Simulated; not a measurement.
Species: neutral ruthenium. Configuration: [Ar] 3d10 4s2 4p5 4d8 5s1 (not the ground configuration). Method: scalar-relativistic Kohn-Sham, BLYP, spin-polarised, spherical densities, finite nucleus; open shells are filled with parallel spins first (spin-orbit coupling, left out, can overturn this in heavy ions); Fermi nuclear charge, rms radius 4.4809 fm; computed with a radial shooting solver on a logarithmic mesh with Libxc functionals.

Normalised radial functions P(r) = r R(r), r in bohr:

r,4s down
0.003332,0.1106
0.003879,0.1244
0.004552,0.1401
0.005299,0.1560
0.006169,0.1726
0.007182,0.1894
0.008361,0.2060
0.009733,0.2214
0.01142,0.2353
0.0133,0.2449
0.01548,0.2491
0.01802,0.2462
0.02098,0.2337
0.02442,0.2095
0.02866,0.1690
0.03337,0.1147
0.03884,0.0446
0.04522,-0.0397
0.05264,-0.1341
0.06178,-0.2362
0.07192,-0.3242
0.08372,-0.3887
0.09747,-0.4137
0.1135,-0.3839
0.1321,-0.2894
0.155,-0.1206
0.1805,0.0898
0.2101,0.3161
0.2446,0.5123
0.2847,0.6264
0.3315,0.6143
0.389,0.4421
0.4528,0.1410
0.5272,-0.2434
0.6137,-0.6346
0.7145,-0.9508
0.8384,-1.1345
0.9761,-1.1425
1.136,-1.0095
1.323,-0.7909
1.54,-0.5515
1.793,-0.3417
2.104,-0.1806
2.449,-0.0859
2.851,-0.0352
3.319,-0.0122
3.864,-0.0035
4.499,-0.0008
5.279,-0.0001
6.146,0.0000
7.155,0.0000
8.329,0.0000
9.697,0.0000
11.29,0.0000
13.25,0.0000
15.42,0.0000
17.95,0.0000

4s down: eigenvalue -76.215 eV, 3 radial nodes at r = 0.0422, 0.170, 0.480 bohr, <r> = 1.01 bohr, 90 % of the charge inside 1.48 bohr.

Time and hardware: the calculation behind this needed 0.27 s on one thread (processor not recorded).
